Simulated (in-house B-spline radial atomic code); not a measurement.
Atomic self-consistent-field run: the mendelevium ion Md⁶⁺ (with a hole in an inner shell). Level of theory: Dirac-Hartree-Fock, average of configuration, Fermi nucleus of rms radius 5.89206 fm; calculated with an all-electron radial atomic-structure program (B-spline basis).

Command:
```bash
python run_scf.py task.json out
```
Settings (nuclear radius in fm, mass in u):
```
Z                101
configuration    1s2 2s2 2p6 3s2 3p6 3d10 4s1 4p6 4d10 4f14 5s2 5p6 5d10 5f10 6s2 6p6
hamiltonian      dirac
method           hf
spin_polarised   False
nucleus          fermi
rms_radius       5.89206
atomic_mass      258.09843
speed_of_light   137.035999084
```

Output (hartree, bohr):
```
 radial grid: 68 intervals, B-splines of order 8, outer radius 28.6567 bohr

 iter        energy (Eh)    residual
    1      -35670.287247    2.48e+00
    2      -35696.867462    8.05e-01
    3      -35709.061848    2.42e-01
    4      -35709.872192    8.13e-02
    5      -35709.948152    2.33e-02
    6      -35709.957506    1.01e-02
    7      -35709.958995    4.90e-04
    8      -35709.959007    2.48e-04
    9      -35709.959008    9.12e-06
   10      -35709.959008    1.02e-06
   11      -35709.959008    3.75e-08

 total energy                    -35709.95901
 kinetic                           46229.1811
 electron-nucleus                 -94175.8172
 electron-electron                 12236.6770

 first-order corrections (not in the total)
   Gaunt                            59.2359
   retardation                      -6.1623
   frequency dependence             -1.5863
   self-energy                      51.3513
   Uehling                         -14.9580
   Wichmann-Kroll                    0.8769
   recoil                            0.0408

 orbital      occ     eigenvalue          <r>       <r^2>       <1/r>       r_max    small
 1s1/2      2.000     -5395.4674    0.0118111 0.000198886     146.359    0.006779  1.59e-01
 2s1/2      2.000     -1056.9215    0.0486392  0.00287993     37.8731     0.04181  3.82e-02
 2p1/2      2.000     -1022.1385    0.0388255  0.00193936     37.8943     0.02896  3.85e-02
 2p3/2      4.000      -795.5347    0.0503236  0.00309107     25.4063      0.0391  3.11e-02
 3s1/2      2.000      -281.3047     0.127312   0.0187307     13.5995      0.1188  1.33e-02
 3p1/2      2.000      -265.4067     0.118864    0.016638     13.5283      0.1092  1.33e-02
 3p3/2      4.000      -211.4345     0.139291   0.0226031     10.2229       0.129  1.11e-02
 3d3/2      4.000      -186.8315     0.119622    0.016804      10.104     0.09859  1.10e-02
 3d5/2      6.000      -176.6081     0.125483   0.0183639      9.5074      0.1037  1.05e-02
 4s1/2      1.000       -80.4348     0.274581   0.0853372     5.82784      0.2632  4.99e-03
 4p1/2      2.000       -72.5904     0.270622   0.0835141     5.73603      0.2581  4.91e-03
 4p3/2      4.000       -57.6256     0.308322    0.108035     4.62796      0.2947  4.13e-03
 4d3/2      4.000       -46.0671     0.301389     0.10462     4.45721      0.2812  3.91e-03
 4d5/2      6.000       -43.3972     0.312197    0.112023     4.24675      0.2914  3.72e-03
 4f5/2      6.000       -28.0380     0.293919    0.100086     4.00528      0.2426  3.36e-03
 4f7/2      8.000       -27.2960     0.299008    0.103425     3.92696      0.2469  3.29e-03
 5s1/2      2.000       -21.8237     0.554974    0.344658     2.66214      0.5335  1.76e-03
 5p1/2      2.000       -18.6491     0.570833     0.36588     2.53882      0.5427  1.64e-03
 5p3/2      4.000       -14.6805     0.646708    0.469241     2.12593      0.6131  1.35e-03
 5d3/2      4.000        -9.8738      0.70113    0.557356     1.91408      0.6453  1.13e-03
 5d5/2      6.000        -9.2601     0.726667    0.598353      1.8302      0.6675  1.06e-03
 5f5/2      4.286        -3.8483     0.905702    0.958188     1.43187      0.7581  6.87e-04
 5f7/2      5.714        -3.7450     0.924834    0.999381     1.39934       0.772  6.61e-04
 6s1/2      2.000        -5.7657      1.17614     1.54024     1.15681       1.096  4.73e-04
 6p1/2      2.000        -4.6185      1.26189     1.77767     1.06637       1.164  4.12e-04
 6p3/2      4.000        -3.8006      1.45075     2.34347    0.894903       1.336  3.12e-04
```

Time taken, with all properties: 1.7 s on 1 thread of Arm Neoverse V1, with other jobs on the host.

For the Dirac Hamiltonian the kinetic term is c α·p + (β - 1)c².
